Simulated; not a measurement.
Reaction (substitution at a C–B bond): `C=[C]([AlH2])BO` + CH₃SH → `C=[C]([AlH2])SC` + `BO`

Isolated molecules relaxed with PBE0-D4/def2-TZVP; ΔE leaves out vibrations. CCSD(T)/CBS adds triple-zeta CCSD(T) − MP2 to the extrapolated MP2 energy (def2 sets, frozen cores). This one scheme is used for every species. DFT in def2-TZVPP. Each species was taken in one conformer, which may not be the lowest.

```tsv
level	ΔE (kJ/mol)	difference from CCSD(T)/CBS
r2SCAN-D4	35.5	-4.1
PBE0-D4	36.8	-2.8
r2SCANh-D4	37.0	-2.6
r2SCAN0-D4	39.1	-0.5
CAM-B3LYP-D4	41.5	1.9
ωB97M-V	41.4	1.8
B2PLYP	41.0	1.4
BLYP	40.5	0.9
r2SCAN	36.5	-3.1
r2SCANh	38.2	-1.4
r2SCAN0	40.5	0.9
CAM-B3LYP	45.4	5.8
RPA@PBE/def2-TZVPP	41.7	2.1
CCSD/def2-SVP	52.6	13.0
CCSD(T)/def2-SVP	49.3	9.7
SCS-MP2/def2-TZVPP	39.2	-0.4
CCSD(T)/CBS	39.6	0
```

Largest T1 diagnostic among the species: 0.014.

The D4 term adds −7.0 kJ/mol with B3LYP and −3.7 kJ/mol with PBE0; it sums over pairs of atoms, weighted by their polarisabilities, and B3LYP, whose exchange is more repulsive, gets the larger term. In def2-TZVPP, CCSD(T) changes the Hartree–Fock value by −14.3 kJ/mol (the triples alone add −4.2 kJ/mol) and MP2 changes it by −20.0 kJ/mol.

B3LYP here is the variant with VWN-RPA as its local correlation; programs differ in this.

CCSD(T)/CBS has its own doubt, a few kJ/mol and more with outer-core shells, so smaller differences from it don't rank the levels.

Wall times of runs on species here (5 to 12 atoms): PBE0-D4/def2-TZVPP single point (4 runs), 0.35 to 3.9 s each; r2SCAN-D4/def2-TZVPP single point (4 runs), 0.65 to 6 s each; B97M-V/def2-TZVPP single point (4 runs), 0.9 to 12 s each; PBE0-D4/def2-TZVP vibrational analysis (4 runs), 7.5 s to 3.4 min each. They ran on 2 to 4 threads of Arm Neoverse V1 or Intel Xeon 6975P-C (where recorded). Some hosts were shared, so the times are rough. The program was a development build.
